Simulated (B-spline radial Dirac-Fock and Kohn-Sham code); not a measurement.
# Core and valence levels of Rn⁶³⁺

System: radon as Rn⁶³⁺ in the configuration [Ar] 3d5; nuclear rms radius 5.6915 fm (A = 222).

Model: Dirac-Fock (average of configuration) total-energy differences with a finite nucleus, the Breit interaction including its frequency dependence, and self-energy and vacuum-polarisation corrections. Program: a B-spline atomic structure program. Correlation energy is missing from these numbers. Energies are counted from the vacuum level.

All terms are in eV, carry their sign (relaxation lowers the binding energy) and add up to the binding energy; ⟨r⟩ is the mean radius of the orbital in the initial state.

```
  subshell  −ε (Koopmans)  relaxation    Gaunt  retardation      QED  binding energy  ⟨r⟩ (bohr)
    K (1s)       103620.4      -47.02  -420.38        39.87  -202.11        102990.7       0.015
   L1 (2s)        22610.5      -14.14   -50.25         3.72   -32.54         22517.3       0.062
L2 (2p1/2)        21922.5      -17.99   -82.89         7.73    -1.79         21827.6       0.051
L3 (2p3/2)        19137.7      -14.50   -53.94        12.01    -4.12         19077.1       0.060
   M1 (3s)         8509.0       -2.02   -11.83         1.07    -8.40          8487.8       0.156
M2 (3p1/2)         8216.9       -2.55   -19.28         1.85    -0.81          8196.1       0.147
M3 (3p3/2)         7517.5       -1.94   -12.66         3.11    -1.31          7504.6       0.161
 M4,5 (3d)         7037.9       -2.71    -7.34         1.23     0.19          7029.3       0.143
```

For the deepest level, K (1s), the Breit terms make up -0.369 % of the binding energy, QED -0.196 % and orbital relaxation -0.046 %.

Spin-orbit splittings: 2p 2750.4 eV, 3p 691.5 eV.

Going to the tabulated ground configuration of the next ion removes an electron from M4,5 (3d), computed at 7029.3 eV. NIST lists 6964 ± 19 eV as the ionisation energy of this species (theoretical), -65.27 eV from the computed value. Where a p, d or f shell is open in either ion the computed value averages over both j values and all terms, while the table refers to the lowest levels; that difference holds spin-orbit splitting (largest in heavy or highly charged ions), term energies where several electrons share open shells, and correlation, and it can reach 10 % or more.
